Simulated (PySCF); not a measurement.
PySCF input for C4H10OSi, SMILES C/C=C/OC[SiH3], PBE/def2-TZVP. The structure is a stationary point at PBE0-D3(BJ)/def2-SVP. The structure was generated by enumeration; whether it is a known compound was not checked. The values are those of a single conformer.

```python
import numpy as np
from pyscf import gto, scf, dft, lo
from pyscf.data import radii
from pyscf.prop.polarizability import rks as pol

mol = gto.M(
    atom='''
    C     3.61759404   -0.36111398   -0.41448201
    C     2.27975537   -0.32092218    0.24463753
    C     1.14131522   -0.05086067   -0.39864499
    O    -0.05794736   -0.00794122    0.22692405
    C    -1.18311922    0.20874824   -0.59067812
    Si   -2.72538309    0.24009854    0.51317479
    H     4.09732723   -1.34803651   -0.30038522
    H     4.31028903    0.37628333    0.02566990
    H     3.54627306   -0.14817476   -1.49220028
    H     2.21832006   -0.52064270    1.32004894
    H     1.11917484    0.15856731   -1.47758969
    H    -1.10281046    1.16683406   -1.14203658
    H    -1.28901928   -0.58928345   -1.35222612
    H    -2.87611724   -1.06386487    1.22201923
    H    -3.91772289    0.47149087   -0.35941569
    H    -2.62004456    1.34386864    1.51128175
    ''',
    basis='def2-TZVP',
    charge=0,
    spin=0,
    max_memory=1600,
    verbose=4,
)
mf = dft.RKS(mol, xc='pbe').density_fit(auxbasis='def2-universal-jkfit')
mf.grids.level = 3
mf.conv_tol = 1e-10
mf.max_cycle = 100
mf.kernel()
mf.analyze()

dm = mf.make_rdm1()
dma, dmb = (dm[0], dm[1]) if dm.ndim == 3 else (dm / 2, dm / 2)
S, Zs, sl = mol.intor('int1e_ovlp'), mol.atom_charges(), mol.aoslice_by_atom()[:, 2:]
def atom_sum(d, blocks=sl):
    return np.array([d[p0:p1].sum() for p0, p1 in blocks])
pop = {'Mulliken': (atom_sum(np.diag(dma @ S)), atom_sum(np.diag(dmb @ S)))}
for name, c in (('lowdin', lo.orth_ao(mol, 'lowdin', pre_orth_ao=None)), ('meta_lowdin', lo.orth_ao(mol, 'meta_lowdin'))):
    c = S @ c
    pop[name] = (atom_sum(np.diag(c.T @ dma @ c)), atom_sum(np.diag(c.T @ dmb @ c)))
orbo = mf.mo_coeff[:, mf.mo_occ > 0]
c = S @ lo.vec_lowdin(lo.iao.iao(mol, orbo), S)
ref = lo.iao.reference_mol(mol).aoslice_by_atom()[:, 2:]
pop['IAO'] = (atom_sum(np.diag(c.T @ dma @ c), ref), atom_sum(np.diag(c.T @ dmb @ c), ref))
for name, (a, b) in pop.items():
    print(name, 'charges', (Zs - a - b).round(4), 'spin', (a - b).round(4))
PS, RS = (dma + dmb) @ S, (dma - dmb) @ S
mayer = np.array([[(PS[a:b, c:d] * PS[c:d, a:b].T + RS[a:b, c:d] * RS[c:d, a:b].T).sum() for c, d in sl] for a, b in sl])
c = S @ lo.orth_ao(mol, 'lowdin', pre_orth_ao=None)
wa, wb = c.T @ dma @ c, c.T @ dmb @ c
wiberg = np.array([[2 * (wa[a:b, e:f]**2 + wb[a:b, e:f]**2).sum() for e, f in sl] for a, b in sl])
for i in range(mol.natm):
    for j in range(i):
        if max(mayer[i, j], wiberg[i, j]) > 0.1:
            print(f'bond order {mol.atom_symbol(j)}{j + 1}-{mol.atom_symbol(i)}{i + 1}: Mayer {mayer[i, j]:.3f}, Wiberg (Lowdin) {wiberg[i, j]:.3f}')
# multipoles about the centre of nuclear charge
Zn = np.array([gto.charge(mol.atom_pure_symbol(i)) for i in range(mol.natm)])
O = Zn @ mol.atom_coords() / Zn.sum()
R = mol.atom_coords() - O
with mol.with_common_orig(O):
    r, rr = mol.intor('int1e_r'), mol.intor('int1e_rr').reshape(3, 3, mol.nao, mol.nao)
dip = (Zs @ R - np.einsum('xij,ij->x', r, dma + dmb)) * 2.541746473
q2 = np.einsum('a,ax,ay->xy', Zs, R, R) - np.einsum('xyij,ij->xy', rr, dma + dmb)
quad = (1.5 * q2 - 0.5 * np.trace(q2) * np.eye(3)) * 1.3450342
print('dipole / D', dip.round(4), 'traceless quadrupole (Buckingham) / D A', quad.round(4))
# charges fitted to the electrostatic potential on shells of 1.4 to 2.0 van der Waals radii
rv = radii.VDW[Zn]
leb = dft.LebedevGrid.MakeAngularGrid(50)[:, :3]
pts = np.vstack([p for s in (1.4, 1.6, 1.8, 2.0) for i in range(mol.natm) for p in [mol.atom_coord(i) + s * rv[i] * leb]
                 for p in [p[(np.linalg.norm(p[:, None] - mol.atom_coords(), axis=2) >= s * rv - 1e-6).all(1)]]])
A = 1 / np.linalg.norm(pts[:, None] - mol.atom_coords(), axis=2)
V = A @ Zs - np.hstack([np.einsum('gij,ij->g', mol.intor('int1e_grids', grids=p), dma + dmb) for p in np.array_split(pts, 40)])
n = mol.natm
esp = np.linalg.solve(np.block([[A.T @ A, np.ones((n, 1))], [np.ones((1, n)), np.zeros((1, 1))]]), np.r_[A.T @ V, mol.charge])[:n]
print('ESP charges', esp.round(4))
p = pol.Polarizability(mf)
p.max_cycle_cphf = 60
try:
    alpha = p.polarizability()
except RuntimeError as err:
    print('polarisability failed:', err)
```

Log of the run:

```
PySCF version 2.14.0

[INPUT] verbose = 4
[INPUT] num. atoms = 16
[INPUT] num. electrons = 56
[INPUT] charge = 0
[INPUT] spin (= nelec alpha-beta = 2S) = 0
[INPUT] symmetry False subgroup None
[INPUT] Mole.unit = angstrom
[INPUT] Symbol           X                Y                Z      unit          X                Y                Z       unit  Magmom
[INPUT]  1 C      3.617594040000  -0.361113980000  -0.414482010000 AA    6.836261965459  -0.682406521952  -0.783257482459 Bohr   0.0
[INPUT]  2 C      2.279755370000  -0.320922180000   0.244637530000 AA    4.308113280306  -0.606455027498   0.462297931490 Bohr   0.0
[INPUT]  3 C      1.141315220000  -0.050860670000  -0.398644990000 AA    2.156773187598  -0.096112736812  -0.753329852030 Bohr   0.0
[INPUT]  4 O     -0.057947360000  -0.007941220000   0.226924050000 AA   -0.109504640042  -0.015006730895   0.428824305577 Bohr   0.0
[INPUT]  5 C     -1.183119220000   0.208748240000  -0.590678120000 AA   -2.235771298509   0.394477002585  -1.116219874573 Bohr   0.0
[INPUT]  6 Si    -2.725383090000   0.240098540000   0.513174790000 AA   -5.150227624621   0.453720483508   0.969759807131 Bohr   0.0
[INPUT]  7 H      4.097327230000  -1.348036510000  -0.300385220000 AA    7.742826307423  -2.547419809815  -0.567645797667 Bohr   0.0
[INPUT]  8 H      4.310289030000   0.376283330000   0.025669900000 AA    8.145265784417   0.711072438939   0.048509080645 Bohr   0.0
[INPUT]  9 H      3.546273060000  -0.148174760000  -1.492200280000 AA    6.701484846323  -0.280009714973  -2.819849852199 Bohr   0.0
[INPUT] 10 H      2.218320060000  -0.520642700000   1.320048940000 AA    4.192017370029  -0.983872111754   2.494530967622 Bohr   0.0
[INPUT] 11 H      1.119174840000   0.158567310000  -1.477589690000 AA    2.114933933104   0.299648788209  -2.792239838581 Bohr   0.0
[INPUT] 12 H     -1.102810460000   1.166834060000  -1.142036580000 AA   -2.084009736706   2.204996806214  -2.158136360435 Bohr   0.0
[INPUT] 13 H     -1.289019280000  -0.589283450000  -1.352226120000 AA   -2.435893408484  -1.113584330239  -2.555337025283 Bohr   0.0
[INPUT] 14 H     -2.876117240000  -1.063864870000   1.222019230000 AA   -5.435073885740  -2.010413237846   2.309281663652 Bohr   0.0
[INPUT] 15 H     -3.917722890000   0.471490870000  -0.359415690000 AA   -7.403423294040   0.890988614533  -0.679197218972 Bohr   0.0
[INPUT] 16 H     -2.620044560000   1.343868640000   1.511281750000 AA   -4.951166652557   2.539543676992   2.855908604553 Bohr   0.0

nuclear repulsion = 277.991951082743
number of shells = 108
number of NR pGTOs = 373
number of NR cGTOs = 252
basis = def2-TZVP
ecp = {}


[settings echo left out]
init E= -523.001943269847
  HOMO = -0.274802882933301  LUMO = -0.0758190347890259  gap/eV = 5.41463
cycle= 1 E= -522.647065281065  delta_E= 0.355  |g|=  0.7  |ddm|= 2.88
  HOMO = -0.0721849991712418  LUMO = 0.00714350595902993  gap/eV = 2.15864
cycle= 2 E= -522.401485559263  delta_E= 0.246  |g|= 1.28  |ddm|= 2.62
  HOMO = -0.186864999163504  LUMO = -0.00716719620921047  gap/eV = 4.88983
cycle= 3 E= -522.748612330591  delta_E= -0.347  |g|=  0.2  |ddm|= 2.14
  HOMO = -0.190729167322253  LUMO = -0.0154224326474103  gap/eV = 4.77034
cycle= 4 E= -522.754280418496  delta_E= -0.00567  |g|= 0.0993  |ddm|= 0.19
  HOMO = -0.186891000324863  LUMO = -0.0108033366950585  gap/eV = 4.79159
cycle= 5 E= -522.756008932125  delta_E= -0.00173  |g|= 0.0483  |ddm|= 0.104
  HOMO = -0.185739186564852  LUMO = -0.0096820472500238  gap/eV = 4.79076
cycle= 6 E= -522.756600097326  delta_E= -0.000591  |g|= 0.012  |ddm|= 0.0446
  HOMO = -0.186513127389972  LUMO = -0.0105389847787843  gap/eV = 4.78850
cycle= 7 E= -522.756638911586  delta_E= -3.88e-05  |g|= 0.00114  |ddm|= 0.0107
  HOMO = -0.186447128516058  LUMO = -0.0104509232160844  gap/eV = 4.78910
cycle= 8 E= -522.756639220236  delta_E= -3.09e-07  |g|= 0.000536  |ddm|= 0.00138
  HOMO = -0.186470761612377  LUMO = -0.0104668907702777  gap/eV = 4.78931
cycle= 9 E= -522.756639287949  delta_E= -6.77e-08  |g|= 0.000146  |ddm|= 0.00048
  HOMO = -0.18647416523207  LUMO = -0.0104714963569232  gap/eV = 4.78928
cycle= 10 E= -522.756639293076  delta_E= -5.13e-09  |g|= 3.48e-05  |ddm|= 0.000117
  HOMO = -0.186473372695467  LUMO = -0.010470657806359  gap/eV = 4.78928
cycle= 11 E= -522.756639293362  delta_E= -2.86e-10  |g|= 1.74e-05  |ddm|= 4.06e-05
  HOMO = -0.186473884153877  LUMO = -0.0104713341537675  gap/eV = 4.78927
cycle= 12 E= -522.756639293432  delta_E= -6.98e-11  |g|= 2.68e-06  |ddm|= 1.22e-05
  HOMO = -0.186473172293823  LUMO = -0.0104706923892294  gap/eV = 4.78927
Extra cycle  E= -522.756639293429  delta_E= 3.18e-12  |g|= 4.4e-06  |ddm|= 7.07e-06
converged SCF energy = -522.756639293429
**** SCF Summaries ****
Total Energy =                        -522.756639293428861
Nuclear Repulsion Energy =             277.991951082743356
One-electron Energy =                -1268.381272515526234
Two-electron Energy =                  467.632682139354017
[...]
pop of  3 O 4px           0.00017
pop of  3 O 4py           0.00031
pop of  3 O 4pz           0.00021
pop of  3 O 3dxy          0.00043
pop of  3 O 3dyz          0.00191
pop of  3 O 3dz^2         0.00193
pop of  3 O 3dxz          0.00317
pop of  3 O 3dx2-y2       0.00193
pop of  3 O 4dxy          0.00004
pop of  3 O 4dyz          0.00010
pop of  3 O 4dz^2         0.00010
pop of  3 O 4dxz          0.00014
pop of  3 O 4dx2-y2       0.00019
pop of  3 O 4f-3          0.00021
pop of  3 O 4f-2          0.00002
pop of  3 O 4f-1          0.00001
pop of  3 O 4f+0          0.00007
pop of  3 O 4f+1          0.00003
pop of  3 O 4f+2          0.00037
pop of  3 O 4f+3          0.00026
pop of  4 C 1s            1.99986
pop of  4 C 2s            1.04972
pop of  4 C 3s            0.00245
pop of  4 C 4s            0.00254
pop of  4 C 5s            0.00025
pop of  4 C 2px           0.96724
pop of  4 C 2py           1.13088
pop of  4 C 2pz           1.05563
pop of  4 C 3px           0.00331
pop of  4 C 3py           0.00300
pop of  4 C 3pz           0.00282
pop of  4 C 4px           0.00074
pop of  4 C 4py           0.00067
pop of  4 C 4pz           0.00053
pop of  4 C 3dxy          0.00254
pop of  4 C 3dyz          0.00163
pop of  4 C 3dz^2         0.00101
pop of  4 C 3dxz          0.00247
pop of  4 C 3dx2-y2       0.00161
pop of  4 C 4dxy          0.00025
pop of  4 C 4dyz          0.00023
pop of  4 C 4dz^2         0.00017
pop of  4 C 4dxz          0.00036
pop of  4 C 4dx2-y2       0.00023
pop of  4 C 4f-3          0.00010
pop of  4 C 4f-2          0.00011
pop of  4 C 4f-1          0.00014
pop of  4 C 4f+0          0.00004
pop of  4 C 4f+1          0.00006
pop of  4 C 4f+2          0.00164
pop of  4 C 4f+3          0.00011
pop of  5 Si 1s           1.99998
pop of  5 Si 2s           1.99955
pop of  5 Si 3s           1.09336
pop of  5 Si 4s           0.00396
pop of  5 Si 5s           0.00026
pop of  5 Si 2px          1.99978
pop of  5 Si 2py          1.99978
pop of  5 Si 2pz          1.99978
pop of  5 Si 3px          0.73966
pop of  5 Si 3py          0.85567
pop of  5 Si 3pz          0.80972
pop of  5 Si 4px          0.00985
pop of  5 Si 4py          0.00837
pop of  5 Si 4pz          0.00812
pop of  5 Si 5px          0.00075
pop of  5 Si 5py          0.00042
pop of  5 Si 5pz          0.00056
pop of  5 Si 6px          0.00010
pop of  5 Si 6py          0.00007
pop of  5 Si 6pz          0.00009
pop of  5 Si 3dxy         0.00099
pop of  5 Si 3dyz         0.00759
pop of  5 Si 3dz^2        0.00055
pop of  5 Si 3dxz         0.00700
pop of  5 Si 3dx2-y2      0.00590
pop of  5 Si 4dxy         0.00060
pop of  5 Si 4dyz         0.00234
pop of  5 Si 4dz^2        0.00055
pop of  5 Si 4dxz         0.00151
pop of  5 Si 4dx2-y2      0.00199
pop of  5 Si 4f-3         0.00024
pop of  5 Si 4f-2         0.00017
pop of  5 Si 4f-1         0.00026
pop of  5 Si 4f+0         0.00011
pop of  5 Si 4f+1         0.00011
pop of  5 Si 4f+2         0.00157
pop of  5 Si 4f+3         0.00011
pop of  6 H 1s            0.87204
pop of  6 H 2s            0.00371
pop of  6 H 3s            0.00244
pop of  6 H 2px           0.00017
pop of  6 H 2py           0.00049
pop of  6 H 2pz           0.00008
pop of  7 H 1s            0.87201
pop of  7 H 2s            0.00372
pop of  7 H 3s            0.00245
pop of  7 H 2px           0.00027
pop of  7 H 2py           0.00029
pop of  7 H 2pz           0.00017
pop of  8 H 1s            0.87875
pop of  8 H 2s            0.00364
pop of  8 H 3s            0.00229
pop of  8 H 2px           0.00005
pop of  8 H 2py           0.00006
pop of  8 H 2pz           0.00055
pop of  9 H 1s            0.87197
pop of  9 H 2s            0.00523
pop of  9 H 3s            0.00261
pop of  9 H 2px           0.00008
pop of  9 H 2py           0.00029
pop of  9 H 2pz           0.00064
pop of  10 H 1s           0.89595
pop of  10 H 2s           0.00463
pop of  10 H 3s           0.00275
pop of  10 H 2px          0.00026
pop of  10 H 2py          0.00034
pop of  10 H 2pz          0.00079
pop of  11 H 1s           0.88295
pop of  11 H 2s           0.00458
pop of  11 H 3s           0.00272
pop of  11 H 2px          0.00024
pop of  11 H 2py          0.00056
pop of  11 H 2pz          0.00026
pop of  12 H 1s           0.88243
pop of  12 H 2s           0.00466
pop of  12 H 3s           0.00273
pop of  12 H 2px          0.00022
pop of  12 H 2py          0.00048
pop of  12 H 2pz          0.00038
pop of  13 H 1s           1.06605
pop of  13 H 2s           0.00341
pop of  13 H 3s           0.00047
pop of  13 H 2px          0.00004
pop of  13 H 2py          0.00251
pop of  13 H 2pz          0.00074
pop of  14 H 1s           1.07272
pop of  14 H 2s           0.00305
pop of  14 H 3s           0.00057
pop of  14 H 2px          0.00208
pop of  14 H 2py          0.00009
pop of  14 H 2pz          0.00110
pop of  15 H 1s           1.06610
pop of  15 H 2s           0.00341
pop of  15 H 3s           0.00047
pop of  15 H 2px          0.00006
pop of  15 H 2py          0.00178
pop of  15 H 2pz          0.00146
 [note: PySCF takes these on meta-Lowdin orbitals]
 ** Mulliken atomic charges  **
charge of    0C =     -0.33816
charge of    1C =     -0.17686
charge of    2C =      0.04883
charge of    3O =     -0.30302
charge of    4C =     -0.23231
charge of    5Si =      0.43858
charge of    6H =      0.12107
charge of    7H =      0.12108
charge of    8H =      0.11465
charge of    9H =      0.11919
charge of   10H =      0.09528
charge of   11H =      0.10868
charge of   12H =      0.10910
charge of   13H =     -0.07323
charge of   14H =     -0.07961
charge of   15H =     -0.07328
Dipole moment(X, Y, Z, Debye): -0.04983,  0.17153, -1.24216
Mulliken charges [-0.3362 -0.1035 -0.0227 -0.1815 -0.1784  0.1526  0.1195  0.1195  0.1099
  0.0938  0.0695  0.1103  0.1107 -0.0173 -0.0289 -0.0172] spin [0. 0. 0. 0. 0. 0. 0. 0. 0. 0. 0. 0. 0. 0. 0. 0.]
lowdin charges [-0.3096 -0.2288 -0.3065  0.2529 -0.481   0.2543  0.127   0.127   0.1267
  0.1421  0.1289  0.1269  0.1269 -0.0288 -0.0292 -0.0289] spin [0. 0. 0. 0. 0. 0. 0. 0. 0. 0. 0. 0. 0. 0. 0. 0.]
meta_lowdin charges [-0.3382 -0.1769  0.0488 -0.303  -0.2323  0.4386  0.1211  0.1211  0.1147
  0.1192  0.0953  0.1087  0.1091 -0.0732 -0.0796 -0.0733] spin [0. 0. 0. 0. 0. 0. 0. 0. 0. 0. 0. 0. 0. 0. 0. 0.]
IAO charges [-0.4235 -0.2075  0.025  -0.3092 -0.336   0.5762  0.1495  0.1495  0.1433
  0.1498  0.1218  0.1365  0.1371 -0.1011 -0.1102 -0.1011] spin [0. 0. 0. 0. 0. 0. 0. 0. 0. 0. 0. 0. 0. 0. 0. 0.]
bond order C1-C2: Mayer 0.994, Wiberg (Lowdin) 1.329
bond order C1-C3: Mayer 0.065, Wiberg (Lowdin) 0.245
bond order C2-C3: Mayer 1.862, Wiberg (Lowdin) 2.030
bond order C2-O4: Mayer 0.029, Wiberg (Lowdin) 0.213
bond order C3-O4: Mayer 1.114, Wiberg (Lowdin) 1.598
bond order C3-C5: Mayer 0.021, Wiberg (Lowdin) 0.221
bond order O4-C5: Mayer 0.929, Wiberg (Lowdin) 1.455
bond order O4-Si6: Mayer 0.025, Wiberg (Lowdin) 0.139
bond order C5-Si6: Mayer 0.998, Wiberg (Lowdin) 1.183
bond order C1-H7: Mayer 0.952, Wiberg (Lowdin) 0.892
bond order C1-H8: Mayer 0.951, Wiberg (Lowdin) 0.892
bond order C1-H9: Mayer 0.969, Wiberg (Lowdin) 0.894
bond order C2-H10: Mayer 0.952, Wiberg (Lowdin) 0.823
bond order C3-H10: Mayer 0.004, Wiberg (Lowdin) 0.120
bond order C2-H11: Mayer -0.000, Wiberg (Lowdin) 0.108
bond order C3-H11: Mayer 0.937, Wiberg (Lowdin) 0.832
bond order C5-H12: Mayer 0.925, Wiberg (Lowdin) 0.871
bond order C5-H13: Mayer 0.925, Wiberg (Lowdin) 0.871
bond order Si6-H14: Mayer 0.950, Wiberg (Lowdin) 0.957
bond order Si6-H15: Mayer 0.941, Wiberg (Lowdin) 0.949
bond order Si6-H16: Mayer 0.950, Wiberg (Lowdin) 0.957
dipole / D [-0.0498  0.1715 -1.2422] traceless quadrupole (Buckingham) / D A [[ 1.0983 -0.575   1.1617]
 [-0.575  -2.2054 -0.8574]
 [ 1.1617 -0.8574  1.107 ]]
ESP charges [-0.4443 -0.0753 -0.0753 -0.2235  0.0516  0.1446  0.133   0.1338  0.1335
  0.1248  0.1221  0.0569  0.0515 -0.036  -0.0612 -0.0361]
Isotropic polarizability 88.3226435059
Polarizability anisotropy 50.4225244404
```

The run converged. The polarizabilities are in bohr³. The anisotropy that PySCF prints uses only the diagonal elements of the tensor in the input axes, so it lies a little below the rotationally invariant value, which includes the off-diagonal elements.
